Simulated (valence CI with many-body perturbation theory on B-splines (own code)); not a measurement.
Ts XLV: E2, M1 decay

Computed by relativistic CI+MBPT: five valence electrons over a frozen Dirac-Fock core [Xe] 4f14, a basis of 7 s, 7 p, 8 d, 6 f, 4 g, 1 h functions for each j, with the one-electron correlation potential Σ1, the two-electron term Σ2, the three-electron term Σ3, Breit, model QED; selected CI, second order for the rest (own B-spline code, finite nucleus).

The last digits are not significant, and no measured levels were compared; by estimate large intervals hold to a few tenths of a per cent, small ones and those within an open d or f shell to about a per cent. The list stops below the first excitations out of the core. Only levels of the ground parity were solved; by the run's estimate the other parity begins above the list, which can be wrong where configurations are misplaced. The start configuration was taken from a lighter ion of the sequence.

Lines 51 to 83 of 83 in falling wavelength, among levels below 1171700 cm⁻¹, chosen from the decays that carry over 1 % of a level's rate. Wavelengths and rates use the calculated energies. Electric multipoles are in the length gauge, E1 and E2 with the static RPA response of the core. Weak lines are less certain than strong ones. Lines between different terms over intervals too small for the method are left out, as are lines whose strength nearly cancels. The highest levels of a list are the least certain.

Levels are named by their leading jj configuration (3d3/2^4 stands for four electrons in 3d with j = 3/2), which in mixed levels can hold well under half, so a name can repeat and another be missing. Letters in brackets count levels of one name in rising energy.

```csv
λ vac (Å),Upper,Lower,Type,A (s⁻¹),Branch %
226.1,(5d3/2^3 5d5/2^2) J=5/2 [b],(5d3/2^4 5d5/2) J=5/2,M1,1.60e+04,56.0
226.1,(5d3/2^3 5d5/2^2) J=5/2 [b],(5d3/2^4 5d5/2) J=5/2,E2,1.11e+04,38.9
224.6,(5d3/2^2 5d5/2^3) J=7/2 [c],(5d3/2^3 5d5/2^2) J=5/2 [b],M1,1.54e+05,17.4
223.6,(5d3/2^2 5d5/2^3) J=9/2 [b],(5d3/2^3 5d5/2^2) J=7/2 [a],M1,2.53e+05,15.1
221.9,(5d3/2^2 5d5/2^3) J=5/2 [c],(5d3/2^3 5d5/2^2) J=3/2 [a],M1,2.62e+05,14.1
221.8,(5d3/2^2 5d5/2^3) J=3/2 [b],(5d3/2^3 5d5/2^2) J=3/2 [a],M1,1.53e+05,21.1
221.1,(5d3/2^2 5d5/2^3) J=7/2 [b],(5d3/2^3 5d5/2^2) J=7/2 [a],M1,1.94e+04,3.5
220.5,(5d3/2^3 5d5/2^2) J=7/2 [b],(5d3/2^4 5d5/2) J=5/2,M1,2.29e+04,98.6
219.8,(5d3/2^3 5d5/2^2) J=1/2,(5d3/2^4 5d5/2) J=5/2,E2,8.04e+03,89.2
219.6,(5d3/2^2 5d5/2^3) J=5/2 [c],(5d3/2^3 5d5/2^2) J=7/2 [a],M1,5.59e+05,29.9
219.6,(5d3/2^2 5d5/2^3) J=7/2 [c],(5d3/2^3 5d5/2^2) J=9/2,M1,3.38e+05,38.3
219.2,(5d3/2^2 5d5/2^3) J=5/2 [d],(5d3/2^3 5d5/2^2) J=3/2 [b],M1,3.72e+05,49.3
218.5,(5d3/2^2 5d5/2^3) J=9/2 [c],(5d3/2^3 5d5/2^2) J=7/2 [b],M1,3.69e+05,77.5
217.9,(5d3/2^2 5d5/2^3) J=3/2 [a],(5d3/2^3 5d5/2^2) J=5/2 [a],M1,6.72e+05,25.1
217.0,(5d3/2^2 5d5/2^3) J=5/2 [b],(5d3/2^3 5d5/2^2) J=5/2 [a],M1,1.83e+04,1.2
213.6,(5d3/2^2 5d5/2^3) J=1/2 [b],(5d3/2^3 5d5/2^2) J=3/2 [a],M1,5.20e+05,41.0
208.8,(5d3/2^2 5d5/2^3) J=9/2 [c],(5d3/2^3 5d5/2^2) J=9/2,E2,8.16e+03,1.7
206.5,(5d3/2^2 5d5/2^3) J=7/2 [b],(5d3/2^3 5d5/2^2) J=5/2 [a],M1,5.70e+03,1.0
205.2,(5d3/2^2 5d5/2^3) J=3/2 [b],(5d3/2^3 5d5/2^2) J=5/2 [a],M1,2.29e+04,3.2
203.3,(5d3/2^2 5d5/2^3) J=9/2 [c],(5d3/2^3 5d5/2^2) J=11/2,M1,7.01e+04,14.7
203.2,(5d3/2^2 5d5/2^3) J=3/2 [c],(5d3/2^3 5d5/2^2) J=1/2,M1,1.63e+05,32.1
202.6,(5d3/2^2 5d5/2^3) J=3/2 [c],(5d3/2^3 5d5/2^2) J=7/2 [b],E2,8.40e+03,1.7
199.9,(5d3/2^2 5d5/2^3) J=9/2 [c],(5d3/2^3 5d5/2^2) J=7/2 [a],M1,2.26e+04,4.8
198.1,(5d3/2^2 5d5/2^3) J=3/2 [c],(5d3/2^3 5d5/2^2) J=5/2 [b],M1,7.16e+04,14.1
197.7,(5d3/2^3 5d5/2^2) J=3/2 [b],(5d3/2^4 5d5/2) J=5/2,M1,8.40e+04,89.9
197.7,(5d3/2^3 5d5/2^2) J=3/2 [b],(5d3/2^4 5d5/2) J=5/2,E2,7.25e+03,7.8
196.7,(5d3/2^2 5d5/2^3) J=5/2 [d],(5d3/2^3 5d5/2^2) J=7/2 [b],M1,6.02e+04,8.0
196.7,(5d3/2^2 5d5/2^3) J=7/2 [c],(5d3/2^3 5d5/2^2) J=5/2 [a],M1,1.04e+04,1.2
192.5,(5d3/2^2 5d5/2^3) J=5/2 [d],(5d3/2^3 5d5/2^2) J=5/2 [b],M1,8.09e+03,1.1
183.1,(5d3/2^2 5d5/2^3) J=5/2 [d],(5d3/2^3 5d5/2^2) J=3/2 [a],M1,9.21e+04,12.2
181.5,(5d3/2^2 5d5/2^3) J=5/2 [d],(5d3/2^3 5d5/2^2) J=7/2 [a],M1,1.07e+05,14.1
171.6,(5d3/2^2 5d5/2^3) J=5/2 [d],(5d3/2^3 5d5/2^2) J=5/2 [a],M1,8.61e+04,11.4
105.6,(5d3/2^2 5d5/2^3) J=3/2 [c],(5d3/2^4 5d5/2) J=5/2,E2,7.43e+03,1.5
```

Run time: the run behind this took 4.5 min of wall time on one thread of Arm Neoverse V2. The host was shared, so the time is rough.
